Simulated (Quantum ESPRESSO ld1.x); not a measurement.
ld1.x (Quantum ESPRESSO 7.5) input

```
 &input
    atom='Np',
    iswitch=1,
    rel=2,
    dft='PZ',
    config='[Rn] 5f4 6d1 7s2',
    rel_dist='average',
    verbosity='high',
    lsmall=.true.,
    prefix='ld1',
    max_out_wfc=37,
    file_charge='ld1.rho',
 /
```

Output (excerpt):

```
     Program LD1 v.7.5 starts

 classical turning point too close to mesh           7           0          -1
     --------------------------- All-electron run ----------------------------

     dirac relativistic calculation

     atomic number is 93.00
     dft =PZ   lsd =0 sic =0 latt =0  beta=0.20 tr2=1.0E-14
     Exchange-correlation= PZ
                           (   1   1   0   0   0   0   0)
     mesh =2143 r(mesh) =  99.82319 a.u. xmin = -8.00 dx = 0.00800
     1 Ry =  13.60569312 eV, c = 137.03599908

     n l j   nl                  e(Ry)          e(Ha)          e(eV)
     Spin orbit split results
     1 0 0.5 1S 1( 2.00)   -8735.428196272   -4367.714098136-118851.5553364
     2 0 0.5 2S 1( 2.00)   -1638.242566623    -819.121283312 -22289.4256225
     2 1 0.5 2P 1( 2.00)   -1580.228244754    -790.114122377 -21500.1005624
     2 1 1.5 2P 1( 4.00)   -1283.443520750    -641.721760375 -17462.1386840
     3 0 0.5 3S 1( 2.00)    -415.024111431    -207.512055715  -5646.6906988
     3 1 0.5 3P 1( 2.00)    -388.681103073    -194.340551536  -5288.2758111
     3 1 1.5 3P 1( 4.00)    -320.107592024    -160.053796012  -4355.2856634
     4 0 0.5 4S 1( 2.00)    -106.428127539     -53.214063769  -1448.0284429
     4 1 0.5 4P 1( 2.00)     -94.540073549     -47.270036774  -1286.2832285
     4 1 1.5 4P 1( 4.00)     -76.543936030     -38.271968015  -1041.4333041
     3 2 1.5 3D 1( 4.00)    -278.584541517    -139.292270759  -3790.3357807
     3 2 2.5 3D 1( 6.00)    -264.754252436    -132.377126218  -3602.1651116
     5 0 0.5 5S 1( 2.00)     -23.852400051     -11.926200026   -324.5284353
     5 1 0.5 5P 1( 2.00)     -19.192479141      -9.596239570   -261.1269815
     5 1 1.5 5P 1( 4.00)     -14.846458873      -7.423229436   -201.9963634
     4 2 1.5 4D 1( 4.00)     -57.669294283     -28.834647141   -784.6307206
     4 2 2.5 4D 1( 6.00)     -54.372258742     -27.186129371   -739.7722668
     6 0 0.5 6S 1( 2.00)      -3.667619927      -1.833809964    -49.9005112
     5 2 1.5 5D 1( 4.00)      -8.040495708      -4.020247854   -109.3965172
     5 2 2.5 5D 1( 6.00)      -7.394852746      -3.697426373   -100.6120972
     4 3 2.5 4F 1( 6.00)     -29.528978349     -14.764489174   -401.7622176
     4 3 3.5 4F 1( 8.00)     -28.661490033     -14.330745017   -389.9594378
     6 1 0.5 6P 1( 2.00)      -2.310713295      -1.155356648    -31.4388560
     6 1 1.5 6P 1( 4.00)      -1.599374011      -0.799687006    -21.7605920
     5 3 2.5 5F 1( 1.71)      -0.355104295      -0.177552148     -4.8314401
     5 3 3.5 5F 1( 2.29)      -0.284097952      -0.142048976     -3.8653496
     6 2 1.5 6D 1( 0.40)      -0.202449486      -0.101224743     -2.7544656
     6 2 2.5 6D 1( 0.60)      -0.164086966      -0.082043483     -2.2325169
     7 0 0.5 7S 1( 2.00)      -0.329526614      -0.164763307     -4.4834380
     Averaged results
     1 0     1S 1( 2.00)   -8735.428196272   -4367.714098136-118851.5553364
     2 0     2S 1( 2.00)   -1638.242566623    -819.121283312 -22289.4256225
     2 1     2P 1( 6.00)   -1382.371762084    -691.185881042 -18808.1259768
     3 0     3S 1( 2.00)    -415.024111431    -207.512055715  -5646.6906988
     3 1     3P 1( 6.00)    -342.965429040    -171.482714520  -4666.2823793
     4 0     4S 1( 2.00)    -106.428127539     -53.214063769  -1448.0284429
     4 1     4P 1( 6.00)     -82.542648536     -41.271324268  -1123.0499455
     3 2     3D 1(10.00)    -270.286368068    -135.143184034  -3677.4333793
     5 0     5S 1( 2.00)     -23.852400051     -11.926200026   -324.5284353
     5 1     5P 1( 6.00)     -16.295132295      -8.147566148   -221.7065694
     4 2     4D 1(10.00)     -55.691072958     -27.845536479   -757.7156484
     6 0     6S 1( 2.00)      -3.667619927      -1.833809964    -49.9005112
     5 2     5D 1(10.00)      -7.653109931      -3.826554965   -104.1258652
     4 3     4F 1(14.00)     -29.033270740     -14.516635370   -395.0177720
     6 1     6P 1( 6.00)      -1.836487106      -0.918243553    -24.9866800
     5 3     5F 1( 4.00)      -0.314529242      -0.157264621     -4.2793883
     6 2     6D 1( 1.00)      -0.179431974      -0.089715987     -2.4412964
     7 0     7S 1( 2.00)      -0.329526614      -0.164763307     -4.4834380

     final scf error:  8.1E-15 reached in  28 iterations

     Etot =  -57729.995283 Ry,  -28864.997641 Ha, -785456.599812 eV

     Ekin =   71266.686788 Ry,   35633.343394 Ha,  969632.670334 eV
     Encl = -149543.783932 Ry,  -74771.891966 Ha,-2034646.832623 eV
     Eh   =   21494.786924 Ry,   10747.393462 Ha,  292451.474631 eV
     Exc  =    -947.685064 Ry,    -473.842532 Ha,  -12893.912155 eV
```

Run on one thread of a shared host, so times are rough (Intel(R) Xeon(R) Processor @ 2.60GHz): 0.82 s of CPU time, 1.3 s wall, 28 iterations on 2143 mesh points.
